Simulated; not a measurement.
The structure below was handed to an optimiser as a first guess. SbF5 (intended: SMILES [F][Sb]([F])([F])([F])[F]), positions of Sb1 and F6 exchanged.

```xyz
6

Sb    -1.3219    -1.2186     0.6326
F      1.2717    -0.7726     1.1694
F     -1.2782     0.7800    -1.1565
F      0.2571     1.6885     0.8471
F      1.0718    -0.4779    -1.4951
F     -0.0006     0.0006     0.0026
```
Charge 0, spin multiplicity 1.

**Question.** Does this structure survive relaxation with B3LYP (VWN5)/def2-TZVP with def2 ECPs, restricted, and what comes out?

**Answer.** After 48 energy evaluations the energy has fallen by 305.8 kcal/mol and it ends as a complex of F3Sb + F2 (closest contact F5···F6 2.7 Å), SMILES FF.[F][Sb]([F])[F]. Against the start: No longer counted as bonds: Sb1–F6 (1.91 → 4.39 Å). Newly counted as bonds: Sb1–F2 (2.69 → 1.90 Å), Sb1–F3 (2.68 → 1.90 Å), Sb1–F5 (3.29 → 1.91 Å), F4–F6 (1.90 → 1.40 Å). The end point (Cs): very flat minimum (lowest mode 2 cm⁻¹; its symmetry is not resolved).

Final geometry:
```xyz
6

Sb    -0.6256    -1.9322    -0.6050
F     -0.3322    -2.0466     1.2708
F     -2.2149    -0.8969    -0.4630
F      1.4894     3.2909     0.5731
F      0.5256    -0.4363    -0.8632
F      1.1576     2.0212     0.0874
```

Another start of this set ends 91.1 kcal/mol lower at this level (the intended structure, SMILES [F][Sb]([F])([F])([F])[F]; D3h). Distances between the pieces and their soft modes are only loosely converged. Bonds are judged by distance (1.2 times the sum of covalent radii, 1.32 for bridging hydrogen, 1.5 where pieces are held stiffly; atoms across a flat four-ring of two O, N, S or halogen bridges, and doubly bridged s-block atoms, are not joined).
